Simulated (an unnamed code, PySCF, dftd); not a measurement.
Species: C₃H₇F, charge 0, singlet. C3H7F (SMILES CCCF).
B3LYP-D3(BJ)/def2-TZVP minimum from the unnamed code:
```xyz
11

C      1.5972     0.1985     0.1045
C      0.4634    -0.7788    -0.1922
C     -0.8764    -0.3178     0.3362
F     -1.2573     0.8787    -0.2853
H      1.3939     1.1739    -0.3382
H      1.7230     0.3383     1.1809
H      2.5435    -0.1649    -0.2985
H      0.3757    -0.9435    -1.2696
H      0.6749    -1.7544     0.2580
H     -0.8372    -0.1203     1.4111
H     -1.6624    -1.0486     0.1336
```
Charge 0, spin multiplicity 1.

Wanted: enthalpy of formation at 298 K (by atomisation, with ideal-gas terms from PySCF's Hessian at B3LYP-D3(BJ)/def2-TZVP and the atoms' measured values of the G2/97 table; no spin-orbit terms), in kcal/mol. Radicals and triplets start from unrestricted determinants; spin-orbit coupling is neglected. Correlated methods leave the cores frozen. Rows without X2C or -DK are non-relativistic. CBS(X,Y): correlation extrapolated as X^-3, Hartree-Fock from the larger set. A bracket is a step between two methods taken in the basis named. The functionals are non-relativistic, so their misses hold any scalar relativity. Double hybrids freeze cores in their MP2 part. 'core' is core correlation in cc-pwCVTZ, 'X2C' scalar relativity in cc-pVTZ-DK, both at CCSD(T). For partners of very few electrons the exact lower level stands in for a higher one.

Measured: -68.3 kcal/mol, -285.9 kJ/mol (CRC Handbook, as tabulated in the package chemicals); atomic spin-orbit terms, which the calculations lack, would raise the computed values.

```json
[
 {"level": "B3LYP/def2-TZVPD", "program": "unnamed code", "enthalpy of formation at 298 K (kcal/mol)": "-63.6", "error against that value": "4.7"},
 {"level": "PBE0-D3(BJ)/def2-TZVPD", "program": "unnamed code + dftd3", "enthalpy of formation at 298 K (kcal/mol)": "-73.5", "error against that value": "-5.2"},
 {"level": "CAM-B3LYP-D3(BJ)/def2-TZVPD", "program": "unnamed code + dftd3", "enthalpy of formation at 298 K (kcal/mol)": "-74.5", "error against that value": "-6.2"},
 {"level": "CAM-B3LYP-D4/def2-TZVPD", "program": "unnamed code + dftd4", "enthalpy of formation at 298 K (kcal/mol)": "-74.6", "error against that value": "-6.3"},
 {"level": "CAM-B3LYP/def2-TZVPD", "program": "unnamed code", "enthalpy of formation at 298 K (kcal/mol)": "-71.8", "error against that value": "-3.5"},
 {"level": "wB97X-V/def2-TZVPD", "program": "unnamed code", "enthalpy of formation at 298 K (kcal/mol)": "-69.9", "error against that value": "-1.6"},
 {"level": "B2GP-PLYP-D3(BJ)/def2-TZVPD", "program": "unnamed code + dftd3", "enthalpy of formation at 298 K (kcal/mol)": "-57.2", "error against that value": "11.1"},
 {"level": "B2GP-PLYP/def2-TZVPD", "program": "unnamed code", "enthalpy of formation at 298 K (kcal/mol)": "-55.2", "error against that value": "13.1"},
 {"level": "CCSD/cc-pVQZ", "program": "unnamed code", "enthalpy of formation at 298 K (kcal/mol)": "-47.8", "error against that value": "20.5"},
 {"level": "CCSD(T)/cc-pVDZ", "program": "unnamed code", "enthalpy of formation at 298 K (kcal/mol)": "-0.2", "error against that value": "68.1"},
 {"level": "CCSD(T)/CBS(cc-pVTZ,cc-pVQZ) + core + X2C", "program": "unnamed code", "enthalpy of formation at 298 K (kcal/mol)": "-71.4", "error against that value": "-3.1"},
 {"level": "CCSDT(Q)/cc-pVDZ", "program": "unnamed code", "enthalpy of formation at 298 K (kcal/mol)": "-0.7", "error against that value": "67.6"},
 {"level": "CCSD(T)/CBS(cc-pVTZ,cc-pVQZ) + [CCSDT(Q) - CCSD(T)]/cc-pVDZ + core + X2C", "program": "unnamed code", "enthalpy of formation at 298 K (kcal/mol)": "-71.9", "error against that value": "-3.6"}
]
```

The highest level lies far from the tabulated value, which was not checked at its source: another state or conformer, missing terms or a fault of the table are possible.
